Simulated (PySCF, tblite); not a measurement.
Isomers of C3H9F2NSi2. Computed values, GFN2-xTB/tblite, gas phase, harmonic and unscaled. The method is semi-empirical: single wavenumbers can be off by several per cent or more. Modes of hydrogen on silicon can be 10 to 20 % off. One conformer each.

Electronic energies: PBE0/pcSseg-1 single points on the GFN2-xTB geometries (PySCF, gas phase).

| SMILES | electronic energy, lowest = 0 (kcal/mol) |
| --- | --- |
| C=C[Si@H](F)N[SiH2]CF | 20.5 |
| F[SiH](F)/C=C/CN[SiH3] | 0.0 |
| C[C@H]1N[SiH2][SiH2]C1(F)F | 63.8 |
| C=CC(F)(F)[SiH2][SiH2]N | 77.6 |
| C[C@@H]1N[Si@H]([SiH3])C1(F)F | 76.9 |

**Question.** How do GFN2-xTB zero-point energies change the relative energies?

**Answer.** 
```tsv
SMILES	ZPE (kcal/mol)	of it from modes above 1550 cm⁻¹	electronic (kcal/mol)	with ZPE, lowest = 0 (kcal/mol)	lowest mode (cm⁻¹)	rings
F[SiH](F)/C=C/CN[SiH3]	71.4	37.4	0.0	0.0	20	0
C=C[Si@H](F)N[SiH2]CF	71.5	38.8	20.5	20.6	15	0
C[C@H]1N[SiH2][SiH2]C1(F)F	71.9	34.8	63.8	64.4	61	1
C[C@@H]1N[Si@H]([SiH3])C1(F)F	71.1	34.8	76.9	76.7	8	1
C=CC(F)(F)[SiH2][SiH2]N	69.3	38.3	77.6	75.5	21	0
```

The zero-point energies span 2.6 kcal/mol, from `C=CC(F)(F)[SiH2][SiH2]N` to `C[C@H]1N[SiH2][SiH2]C1(F)F`. The lowest isomer stays, but the order above it changes.

**Question.** And how do the electronic energies of GFN2-xTB itself compare?

**Answer.** `F[SiH](F)/C=C/CN[SiH3]` 0.0; `C=C[Si@H](F)N[SiH2]CF` 36.8; `C[C@H]1N[SiH2][SiH2]C1(F)F` 63.8; `C[C@@H]1N[Si@H]([SiH3])C1(F)F` 73.8; `C=CC(F)(F)[SiH2][SiH2]N` 92.9 kcal/mol, lowest = 0. Against the energies above, taken from the same isomer `F[SiH](F)/C=C/CN[SiH3]`, the largest difference is 16.3 kcal/mol.

Wall times with 17 atoms in the input: PBE0/pcSseg-1 NMR shielding in PySCF (5 runs), 25 to 60 s each. They ran on one thread of Arm Neoverse N1 or Arm Neoverse V2. Each time covers all that its run computed. The hosts were shared with other jobs, which can slow a run.
